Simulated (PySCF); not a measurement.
Unrelated species, one level of theory. Level of theory: TDDFT PBE0/def2-SVPD, vertical, gas phase, core orbitals frozen in the response (PySCF). Geometries: GFN2-xTB; one conformer of each isolated species. Triplets are in the Tamm–Dancoff approximation.

Question: Rank by computed lowest triplet energy, lowest first.
A. `C=C(C(N)=O)F` (C3H4FNO)
B. `[SiH3][SiH2]NC1CC1` (C3H11NSi2)
C. `FC(F)(F)/C=C1C=C/1Cl` (C5H2ClF3)
D. `CNC1[SiH2]C[SiH2]1` (C3H11NSi2)
E. `NN` (N2H4)
F. `C[C@H](O)C(F)(F)F` (C3H5F3O)
G. `N#CC1=COC(=O)C=C1` (C6H3NO2)

Answer: G (2.84 eV), C (3.48 eV), A (3.78 eV), D (4.66 eV), B (4.79 eV), E (6.01 eV), F (7.34 eV).

```csv
SMILES,T1 (eV),α (au),HOMO (eV),S1 (eV),f (S1),gap (eV),S1 mainly
N#Cc1ccc(=O)oc1,2.84,80.6,-7.81,4.44,0.077,5.12,H→L (97%)
FC(F)(F)/C=C1C=C/1Cl,3.48,74.7,-7.10,4.65,0.029,5.70,H→L (98%)
C=C(F)C(N)=O,3.78,49.8,-7.95,4.76,0.000,6.60,H→L (98%)
CNC1[SiH2]C[SiH2]1,4.66,97.5,-6.26,4.84,0.002,6.02,H→L (97%)
[SiH3][SiH2]NC1CC1,4.79,100.0,-6.38,5.01,0.005,6.25,H→L (98%)
NN,6.01,21.8,-7.03,6.37,0.013,7.95,H→L (99%)
C[C@H](O)C(F)(F)F,7.34,45.2,-8.82,7.69,0.005,9.21,H→L (94%)
```

H and L stand for HOMO and LUMO.

Without π bonds the low states may be Rydberg-like; a valence basis with one diffuse set may place them up to an eV too high.

Time and hardware: 7 timed runs behind this (TDDFT PBE0/def2-SVPD; inputs of 6 to 17 atoms) needed 1.8 to 35 s of wall time each (median 27 s), on one thread of various Arm Neoverse and Intel Xeon processors. The hosts were shared with other jobs, which can slow a run.
